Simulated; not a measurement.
Total energies of RhCp(isoprene) (C₁₀H₁₃Rh) from the program at PBE-D4/def2-TZVP, gas phase (1 Eh = 27.2114 eV = 2625.5 kJ/mol). The reference geometry is relaxed at PBE-D4/def2-SVP.

```xyz
24

Rh    0.313   -0.296    0.070
C    -0.863   -0.944    1.885
C     0.556   -1.083    2.135
C     1.080   -2.043    1.216
C    -0.013   -2.481    0.374
C    -1.213   -1.828    0.816
H    -1.550   -0.297    2.444
H     1.125   -0.553    2.908
H     2.119   -2.387    1.158
H     0.057   -3.227   -0.428
H    -2.216   -1.970    0.395
C     0.818    1.772    0.152
C    -0.203    1.542   -0.844
C    -1.568    2.175   -0.803
C     0.149    0.561   -1.847
C     1.441   -0.062   -1.725
H     0.517    2.334    1.053
H    -2.338    1.522   -1.262
H    -1.872    2.398    0.239
H    -1.564    3.138   -1.358
H    -0.615    0.219   -2.566
H     1.626   -0.967   -2.327
H     1.870    1.930   -0.142
H     2.344    0.547   -1.544
```

| state | geometry | energy (Eh) |
| --- | --- | --- |
| charge 0 singlet | reference | -499.16545 |
| charge 1 doublet | reference | -498.90540 |
| charge -1 doublet | reference | -499.13237 |
| charge -1 doublet | relaxed at PBE-D4/def2-SVP | -499.14794 |
| charge 0 triplet | relaxed at PBE-D4/def2-SVP | -499.09577 |
| free Rh atom (quartet) | – | -110.50182 |
| free C atom (triplet) | – | -37.79597 |
| free H atom (doublet) | – | -0.49962 |

In the def2 sets Rh takes a core potential; there is no spin–orbit coupling. Single mean-field runs in def2-TZVP are fitted with def2-universal-jkfit.

Question: Work out the vertical ionisation energy to the doublet.

Answer: E(charge 1 doublet) − E(charge 0 singlet) = -498.90540 − (-499.16545) = 0.26005 Eh = 7.08 eV. For comparison, −ε of the highest occupied level is 4.58 eV at this level, 2.50 eV less.

Question: Work out the vertical electron affinity, to the doublet.

Answer: E(charge 0 singlet) − E(charge -1 doublet) = -499.16545 − (-499.13237) = -0.03308 Eh = -0.90 eV; negative, so the extra electron isn't bound. The basis lacks diffuse functions, which makes affinities too small.

Question: Give the fundamental gap IE − EA, the Mulliken electronegativity (IE + EA)/2 and the hardness (IE − EA)/2.

Answer: From the values in Eh: IE − EA = 0.26005 − (-0.03308) = 0.29313 Eh = 7.98 eV; (IE + EA)/2 = 3.09 eV; (IE − EA)/2 = 3.99 eV. The HOMO–LUMO gap of the same run is 3.23 eV, 4.75 eV smaller than the fundamental gap.

Question: How much does the charge -1 doublet relax, and what is the adiabatic electron affinity?

Answer: Relaxation: -499.13237 − (-499.14794) = 0.01557 Eh = 0.42 eV. Adiabatic electron affinity: -0.01751 Eh = -0.48 eV, without zero-point energy. 

Question: Which of the charge 0 states is lowest, and how far above it are the others?

Answer: The singlet. triplet: -499.09577 − (-499.16545) = 0.06968 Eh = 182.9 kJ/mol. The triplet differs in its bonds from the reference.

Question: What is the binding energy per atom against free atoms?

Answer: Atoms: 1 × (-110.50182) + 10 × (-37.79597) + 13 × (-0.49962) = -494.95658 Eh. Binding: -494.95658 − (-499.16545) = 4.20887 Eh = 114.53 eV, or 4.77 eV for each of 24 atoms (no zero-point energy, no counterpoise term).

At PBE-D4/def2-TZVP the highest occupied level of the charge -1 doublet lies above zero (up to 3.20 eV). By energy differences it is unbound by 0.90 eV (vertical, against the charge 0 singlet, at PBE-D4/def2-TZVP) and held by the finite basis. At PBE-D4/def2-TZVP the highest occupied level of the relaxed charge -1 doublet lies above zero (up to 2.26 eV). By energy differences it is unbound by 0.48 eV (each at its own geometry, against the charge 0 singlet, at PBE-D4/def2-TZVP) and held by the finite basis.

Run times: 5 timed runs behind this (PBE-D4/def2-TZVP single point; inputs of 24 atoms) needed 2.1 to 5.5 s of wall time each (median 2.8 s), on one NVIDIA H100 GPU, with 2 threads of AMD EPYC 7R13. Launch command: `dft run in.yaml --threads 2 --pin off --events-out ev --progress --plain --max-ram 22528MiB --backend cuda --devices 0, --max-vram 18GiB`. The hosts and some GPUs were shared, so the times are rough. The program was a development build.
